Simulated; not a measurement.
Cost and result for the atomization energy of C₂H₉BN₂, SMILES `BN(C)CN` (14 atoms, 13 bonds).

Z-matrix (Å, degrees):
```
C
N 1 1.447
H 1 1.096 2 110.9
H 1 1.096 2 110.9 3 -119.4
H 1 1.088 2 109.9 3 120.3
C 2 1.470 1 111.2 3 59.7
B 2 1.384 1 122.7 3 -120.3
N 6 1.423 2 117.6 1 -180.0
H 6 1.097 2 107.5 1 -57.1
H 6 1.097 2 107.5 1 57.1
H 7 1.198 2 118.3 1 0.0
H 7 1.196 2 120.8 1 -180.0
H 8 1.012 6 111.4 2 -59.9
H 8 1.012 6 111.4 2 59.9
```

The species carries charge 0 and has multiplicity 1. All single points use the PBE0-D4/def2-TZVP geometry. It is one conformer, not always the lowest. Program: an electronic-structure code. All runs use 4 threads of an AMD EPYC 9R45 on a shared host. Times are those of one run each, without the atoms' runs, and a repeat can differ threefold. Electronic energies, without spin–orbit coupling; frozen cores. CCSD(T)/CBS adds CCSD(T) − MP2 in def2-TZVPP to the MP2 limit, and its time is that of the two runs behind it. T1 = 0.012. B3LYP takes the VWN-RPA correlation (the form of Gaussian; ORCA's B3LYP/G).

CCSD(T)/CBS is a level of theory with its own doubt, some kJ/mol a heavy atom from the limit and from the frozen cores, so smaller differences don't rank the functionals.

```tsv
level	functions	wall time
PBE-D4/def2-TZVPP (with forces)	281	1.2 s
PBE0-D4/def2-TZVPP	281	1.2 s
r2SCAN-D4/def2-TZVPP (with forces)	281	1.8 s
B3LYP-D4/def2-TZVPP (with forces)	281	1.9 s
B2PLYP/def2-TZVPP	281	2.4 s
ωB97X-V/def2-TZVPP	281	3 s
ωB97M-V/def2-TZVPP (with forces)	281	4 s
MP2/def2-QZVPP	555	11 s
CCSD(T)/def2-TZVPP	281	77 s
CCSD(T)/CBS(def2)	–	88 s
```

Question: What atomization energy does each give, and how far from CCSD(T)/CBS? (Best estimate.)

Answer: the program gave:
```json
{"level": "PBE-D4/def2-TZVPP (with forces)", "atomization (kJ/mol)": "5343.2", "difference from CCSD(T)/CBS": "131.2", "per bond": "10.1"}
{"level": "PBE0-D4/def2-TZVPP", "atomization (kJ/mol)": "5252.0", "difference from CCSD(T)/CBS": "40.0", "per bond": "3.1"}
{"level": "r2SCAN-D4/def2-TZVPP (with forces)", "atomization (kJ/mol)": "5220.2", "difference from CCSD(T)/CBS": "8.2", "per bond": "0.6"}
{"level": "B3LYP-D4/def2-TZVPP (with forces)", "atomization (kJ/mol)": "5258.2", "difference from CCSD(T)/CBS": "46.2", "per bond": "3.6"}
{"level": "B2PLYP/def2-TZVPP", "atomization (kJ/mol)": "5186.1", "difference from CCSD(T)/CBS": "-25.9", "per bond": "-2.0"}
{"level": "ωB97X-V/def2-TZVPP", "atomization (kJ/mol)": "5243.6", "difference from CCSD(T)/CBS": "31.6", "per bond": "2.4"}
{"level": "ωB97M-V/def2-TZVPP (with forces)", "atomization (kJ/mol)": "5251.6", "difference from CCSD(T)/CBS": "39.6", "per bond": "3.0"}
{"level": "MP2/def2-QZVPP", "atomization (kJ/mol)": "5210.8", "difference from CCSD(T)/CBS": "-1.2", "per bond": "-0.1"}
{"level": "CCSD(T)/def2-TZVPP", "atomization (kJ/mol)": "5080.5", "difference from CCSD(T)/CBS": "-131.5", "per bond": "-10.1"}
{"level": "CCSD(T)/CBS(def2)", "atomization (kJ/mol)": "5212.0", "difference from CCSD(T)/CBS": "0.0", "per bond": "0.0"}
```

In def2-TZVPP, CCSD(T) changes the Hartree–Fock value by +1310.3 kJ/mol (the triples alone add +70.9 kJ/mol) and MP2 changes it by +1362.8 kJ/mol; breaking electron pairs costs correlation energy, which Hartree–Fock lacks. From PBE to PBE0 (25 % exact exchange), in def2-TZVPP and without D4, the atomization energy moves by −87.2 kJ/mol: exact exchange takes away binding that semilocal exchange gives to molecules. The D4 term adds +38.8 kJ/mol with B3LYP and +20.4 kJ/mol with PBE0; it sums over pairs of atoms, weighted by their polarisabilities, and B3LYP, whose exchange is more repulsive, gets the larger term.
